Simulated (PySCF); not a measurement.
PtCpBr(PH3), C5H8BrPPt (singlet state).
SMILES: `[PH3]->[Pt+]1234([Br])<-[cH]5[cH]->1[cH]->2[cH-]->3[cH]->45`

The closed-shell ground state was solved at several levels (PySCF, density fitting, gas phase). Geometry: PBE0-D3(BJ)/def2-SVP; no solvent, vibrations or thermal averaging. Atoms past krypton carry effective core potentials; spin–orbit coupling is left out.

```tsv
level	basis functions	total energy (Eh)	HOMO (eV)	LUMO (eV)	gap (eV)	dipole (D)
B3LYP/pcSseg-1 (def2-TZVP on Pt)	230	-3230.0321	-5.42	-2.03	3.39	4.62
PBE0/pcSseg-1 (def2-TZVP on Pt)	230	-3229.2747	-5.67	-1.87	3.80	4.75
```

(1) Estimate the row for B3LYP/def2-SVPD, a basis of 264 functions; the other rows only guide the guess.

(2) Over all these levels, which gives the widest orbital gap and which the narrowest?

(3) How far do the dipole and the HOMO energy spread over the levels?

## Answers

(1) Total energy -3229.7776 Eh, HOMO -5.52 eV, LUMO -2.17 eV, gap 3.35 eV, dipole 4.84 D.

(2) PBE0/pcSseg-1 (def2-TZVP on Pt) (global hybrid, 25 % exact exchange) has the widest, 3.80 eV, and B3LYP/def2-SVPD (global hybrid, 20 % exact exchange) the narrowest, 3.35 eV. Functional and basis both differ between the two, so the spread mixes both effects.

(3) The dipole runs from 4.62 to 4.84 D (mean 4.74 D) and the HOMO from -5.67 to -5.42 eV.

Wall-clock times with 16 atoms in the input: B3LYP/pcSseg-1 Pt:def2-TZVP NMR shielding, 43 s; PBE0/pcSseg-1 Pt:def2-TZVP NMR shielding, 60 s; TDDFT B3LYP/def2-SVPD, 7.2 min. They ran on one thread of Arm Neoverse V2. Each time covers all that its run computed. The hosts were shared with other jobs, which can slow a run.
